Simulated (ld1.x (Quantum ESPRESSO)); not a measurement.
hafnium: TM pseudisation with PBE, scalar-relativistic reference atom.

| Property | Result |
| --- | --- |
| Element | hafnium (Hf) |
| Generator | ld1.x (Quantum ESPRESSO) 7.5 |
| Type | norm-conserving Troullier–Martins (Kleinman–Bylander form) |
| Functional | PBE |
| Relativity | scalar-relativistic |
| Frozen core | [Kr] 4d10 4f14 |
| Valence charge | 12 |
| Reference configuration | 5s2 5p6 5d2 6s2 6p0 |
| Partial waves | 5p (bound): rc 2.25 bohr; 5d (bound): rc 2.10 bohr; 5f channel at 0.05 Ry: rc 2.20 bohr; 5s (bound): rc 1.00 bohr |
| Local potential | the s channel |
| Core correction | a·sin(br)/r model core inside 0.38 bohr |

Occupied shells without a wave of their own: 6s. They enter only through the test configuration that unscreens the potential, and ld1.x also counts them in the model core charge.

All-electron outer shells of the reference configuration (PBE, scalar-relativistic, ld1.x):

```
shell  level (eV)  outermost node (bohr)  outermost maximum (bohr)
   4d     -206.67                   0.23                      0.47
   5s      -67.02                   0.55                      1.01
   5p      -35.57                   0.60                      1.16
   4f      -16.83                      –                      0.45
   6s       -5.11                   1.37                      2.89
   5d       -2.69                   0.67                      1.69
   6p       -1.40                   1.66                      4.05
```

Problem. Does the generator finish with these settings?

Solution. Yes, a potential is produced.

Problem. Estimate the cutoffs (Ry, on a coarse ladder) from which the occupation-weighted sum of valence levels, in a spherical-Bessel basis at the reference potential, stays within 10 and 1 mRy of its value at 400 Ry.

Solution. 120 Ry and 200 Ry.

Problem. What does a ghost test show?

Solution. Ghost state, extra bound levels that the all-electron valence spectrum of the same l lacks: f at -337.7 eV. A true bound ghost makes a file unfit for plane-wave use.

Problem. Which valence shell sets the plane-wave cutoff?

Solution. 5s: its level needs 180 Ry to come within 1 mRy, against 90 Ry for 6s.

Problem. Tests: 5s2 5p6 5d2 6s1 6p0; 5s2 5p6 5d2 6s0 6p0; 5s2 5p6 5d1 6s0 6p0; 5s2 5p6 5d2 6s1 6p1; 5s1 5p6 5d2 6s2 6p0; 5s2 5p6 5d2 6s1.5 6p0; 5s2 5p6 5d2 6s0 6p1. Which has the largest error in its energy relative to the reference configuration, and how large is it?

Solution. 5s2 5p6 5d1 6s0 6p0, with -1201 meV (all-electron minus pseudo) on +43.95 eV.

ld1.x takes every shell without a wave as core, so the model core holds the 6s electrons as well and exchange and correlation see them twice. This cancels in the reference configuration, but the file is broken for other ones, and its errors say nothing about a proper core correction.

Run time: the run behind this needed 1.8 s (wall time) on one thread (processor not recorded).
